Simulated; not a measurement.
A nudged elastic band was laid between two geometries of AlCl₂H₅OSi (10 atoms, charge 0, multiplicity 1).

Level of theory: RKS BLYP-D4/6-31G*.

| Quantity | Value |
| --- | --- |
| movable images | 5 |
| climbing image | yes |
| spring | 5.0 eV/Å² |
| optimiser | quadratic models (default) |
| start path | through a guess of the saddle point |
| force threshold | 0.03 eV/Å |
| iteration limit | 60 |
| end points | relaxed |

Initial state:

```xyz
10
Properties=species:S:1:pos:R:3
Al -0.081 0.019 0.145
H 0.128 0.758 1.529
Cl 1.517 0.085 -1.293
Cl -2.048 -0.014 -0.748
O -0.021 -1.866 0.736
Si -0.673 -3.277 -0.075
H 0.154 -4.408 0.438
H -2.100 -3.450 0.305
H -0.473 -3.026 -1.519
H 0.325 -1.993 1.644
```

Final state:

```xyz
10
Properties=species:S:1:pos:R:3
Al 0.076 -0.373 -0.592
H -0.238 0.167 2.150
Cl 1.960 0.566 -0.667
Cl -1.656 0.779 -0.944
O -0.015 -2.049 -0.356
Si -0.672 -3.571 -0.182
H 0.430 -4.582 -0.156
H -1.442 -3.655 1.100
H -1.592 -3.881 -1.321
H -0.122 -0.573 2.130
```

Which bonds break or form, and what moves?

Bonds broken: Al1–H2, O5–H10. Bonds formed: H2–H10. AlCl2H5OSi becomes AlCl2H3OSi + H2.

Give the energies along the band, and the barrier.

It converged. The highest image is number 3 of 0 to 6, 0.73 eV above the first end and 1.10 eV above the last; the last end lies 0.37 eV below the first. A vibrational analysis at the climbing image gives one clearly imaginary mode, 1276i cm⁻¹: a first-order saddle point. The orbitals stay closed-shell, which can raise the energy where a bond breaks towards radicals; this wasn't checked here.

```csv
image,path coordinate (Å),energy (eV),Al1–H2 (Å),O5–H10 (Å),H2–H10 (Å)
0,0.00,0.00,1.58,0.98,2.76
1,0.69,0.03,1.59,0.98,2.50
2,1.39,0.19,1.60,0.99,1.95
3,2.08,0.73,1.74,1.23,1.11
4,2.97,-0.25,2.28,2.12,0.76
5,3.85,-0.37,2.76,2.84,0.75
6,4.74,-0.37,2.81,2.89,0.75
```

What is the geometry of the highest image?


```xyz
10
Properties=species:S:1:pos:R:3
Al 0.010 -0.106 -0.089
H 0.140 -0.197 1.645
Cl 1.743 0.682 -1.012
Cl -1.907 0.520 -0.750
O 0.078 -1.922 0.296
Si -0.704 -3.415 -0.001
H 0.182 -4.507 0.493
H -2.009 -3.446 0.722
H -0.913 -3.521 -1.473
H 0.109 -1.261 1.329
```

What are the harmonic wavenumbers there?

1276i, 32, 57, 90, 140, 173, 256, 406, 427, 544, 578, 696, 705, 818, 923, 938, 975, 1060, 1186, 1600, 1853, 2200, 2218, 2227 cm⁻¹.

Time of the run: 2.3 min on 2 threads of Intel(R) Xeon(R) 6975P-C (Granite Rapids) (shared host), peak memory 0.17 GiB.
